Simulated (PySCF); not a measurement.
Compound: CH2BF3O3.
SMILES: `OB(O)OC(F)(F)F`

Vertical excitations from PySCF (density fitting, frozen core in the response, grid level 2 and gas phase unless stated; continuum runs use non-equilibrium linear response for the excitations) on a GFN2-xTB geometry. Reference run:

```tsv
settings	S1, eV (f)	S2, eV (f)	S3, eV (f)	S4, eV (f)	S5, eV (f)	S6, eV (f)	T1, eV (Tamm–Dancoff)	mean α (au)
PBE0/def2-SVPD, full TDDFT, 6 singlets	8.66 (0.002)	9.31 (0.013)	9.55 (0.035)	9.73 (0.019)	9.86 (0.025)	10.31 (0.003)	8.40	40.4
```

**Question.** What do these settings give: X3LYP/6-31++G**, IEF-PCM dichloromethane, full TDDFT, 12 singlets?

**Answer.** 
```tsv
settings	S1, eV (f)	S2, eV (f)	S3, eV (f)	S4, eV (f)	S5, eV (f)	S6, eV (f)	T1, eV (Tamm–Dancoff)	mean α (au)
X3LYP/6-31++G**, IEF-PCM dichloromethane, full TDDFT, 12 singlets	8.24 (0.001)	8.89 (0.017)	9.16 (0.050)	9.18 (0.018)	9.53 (0.045)	9.66 (0.000)	–	44.7
```

S1 moves by -0.42 eV; functional, basis and environment change together, so the shift can't be laid on one. States are counted by energy in each run and needn't keep their character from row to row.

All basis functions are spherical, in the Pople sets too.

**Question.** Give the leading configurations of S1 (H = HOMO, L = LUMO) and the HOMO–LUMO gap of each run.

**Answer.** 
| settings | S1 configurations (weight) | S1 (eV) | orbital gap (eV) | S1 − gap (eV) |
| --- | --- | --- | --- | --- |
| PBE0/def2-SVPD, full TDDFT, 6 singlets | H→L 0.96 | 8.66 | 10.03 | -1.37 |
| X3LYP/6-31++G**, IEF-PCM dichloromethane, full TDDFT, 12 singlets | H→L 0.97 | 8.24 | 9.36 | -1.12 |

One conformer (not necessarily the lowest) at the GFN2-xTB geometry, without vibrations or thermal averaging.

The values belong to the conformer `[OH:1][B:2]([OH:3])[O:4][C:5]([F:6])([F:7])[F:8]`: O1–B2–O4–C5 2°, B2–O4–C5–F6 -179°, H–O1–B2–O3 -179°, H–O3–B2–O1 180°.

Wall times with 10 atoms in the input: TDDFT PBE0/def2-SVPD, 36 s; TDDFT X3LYP/6-31++G**, 36 s. They ran on one thread of Arm Neoverse V1. The times give a sense of scale, and aren't a controlled comparison. The hosts were shared with other jobs, which can slow a run.
